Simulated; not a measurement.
Excited configurations of Hs III: one electron is placed in a higher orbital outside [Rn] 5f14 6d4 7s1. The ground configuration is [Rn] 5f14 6d5 7s1. Calculated with a radial shooting solver on a logarithmic mesh with Libxc functionals: Dirac Kohn-Sham, PBEsol, spin-unpolarised, spherical densities, finite nucleus; open shells fill j = l - 1/2 first; Fermi nuclear charge, rms radius 5.97 fm (estimated from 0.836 A^(1/3) + 0.57 fm). Excitation = E - E(ground); binding = E(ion) - E, where the ion is the core of charge +3; n* = 3/sqrt(2 binding) in atomic units, and the quantum defect is n - n*.

| outer orbital | excitation (eV) | binding (eV) | n* | quantum defect | eigenvalue (eV) | <r> (bohr) |
|---|---|---|---|---|---|---|
| 6f5/2 | 18.534 | 8.512 | 3.793 | 2.207 | -6.488 | 4.956 |
| 7p1/2 | 5.472 | 21.574 | 2.382 | 4.618 | -17.864 | 2.873 |
| 7d3/2 | 16.274 | 10.772 | 3.372 | 3.628 | -8.842 | 4.916 |
| 7f5/2 | 21.357 | 5.689 | 4.639 | 2.361 | -4.673 | 8.973 |

The Delta-SCF ionisation energy is 27.046 eV (NIST Atomic Spectra Database: 29.3 eV, semi-empirical). Self-interaction in the functional shifts the binding energies and quantum defects, so they are the method's values and not measured ones. Spin polarisation and multiplet splitting are left out, so open shells lie too high by an amount that depends on their filling.

Beside tabulated values, note that spin-unpolarised runs miss the spin-polarisation part of the exchange energy of open shells.

Timing: 6 timed runs behind this took 0.23 to 0.27 s of wall time each (median 0.24 s), on one thread (processor not recorded).
